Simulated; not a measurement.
# One arrangement of a pair

The pair of Li⁺ (SMILES [Li+], atom 1) and C4H6 (SMILES C=CC=C, atoms 2–11), both closed shells, in one local arrangement (a lower one may exist), relaxed at PBE0-D4/def2-TZVP:

```xyz
11
angstrom
Li -1.2164 1.0467 -0.8538
C 0.9279 -0.3672 -1.5462
C 0.7134 0.0940 -0.3070
C -0.3398 -0.4157 0.5691
C -0.7837 0.2433 1.6474
H 0.3713 -1.2123 -1.9438
H 1.7033 0.0500 -2.1775
H 1.3233 0.9115 0.0770
H -0.7932 -1.3680 0.2949
H -0.3232 1.1712 1.9777
H -1.5828 -0.1534 2.2622
```

Basis: def2-TZVPPD, with def2-QZVPPD for the basis limit; cores frozen in the correlated methods. The outer core shell of Li, Na, Mg and K is correlated. B3LYP uses VWN-RPA correlation. Extrapolation: Hartree–Fock as exp(−7.88 √X), correlation as X^−2.97. Interaction energies count from these two fragments, frozen as in the pair, with the counterpoise correction; negative means bound.

What is the interaction energy by CCSD(T) at an estimated basis limit (MP2 extrapolated from triple and quadruple zeta, plus CCSD(T) − MP2 in triple zeta)? (An estimate is asked for; the value comes from the calculation.)

By the calculation: -28.45 kcal/mol. Hartree–Fock alone gives -29.45 kcal/mol at the basis limit. It counts from the two fragments frozen as in the pair.

The same quantity by other methods in triple zeta, and each one's difference from that estimate:
```
   method  E_int (kcal/mol)  difference
   PBE-D4            -30.14       -1.69
revPBE-D4            -28.58       -0.13
  BLYP-D4            -28.80       -0.35
r2SCAN-D4            -28.57       -0.12
   B97M-V            -27.88        0.56
  PBE0-D4            -30.94       -2.49
 B3LYP-D4            -29.90       -1.45
 HSE06-D4            -30.94       -2.49
  wB97X-V            -30.13       -1.68
  wB97M-V            -30.23       -1.78
   B2PLYP            -29.36       -0.91
       HF            -29.27       -0.82
      MP2            -27.88        0.57
     CCSD            -27.89        0.56
  CCSD(T)            -27.59        0.86
```
Differences are method less estimate.

Energy to bend the free fragments (PBE0-D4 minima) into their shapes in the pair, CCSD(T)/def2-TZVPPD: C4H6 0.53 kcal/mol. This must be added to the interaction energy to get the binding energy from relaxed fragments.

Basis-set superposition shift (counterpoise-corrected less uncorrected): CCSD(T) 0.52; MP2 0.49; HF 0.06; PBE0-D4 0.07; wB97M-V 0.12 kcal/mol.

The T1 diagnostic stays at or below 0.012. The restricted Hartree–Fock reference is unstable towards an unrestricted one at one or more of these structures.

For scale, one of the runs: CCSD(T)/def2-TZVPPD, 272 basis functions, launched by `dft run in.yaml --threads 4 --pin off --events-out ev --progress --plain --max-ram 9574MiB`. Time: 32 s of wall clock on 4 CPU threads of an Intel Xeon 6975P-C; the host was shared. Peak host memory: 8.1 GiB.
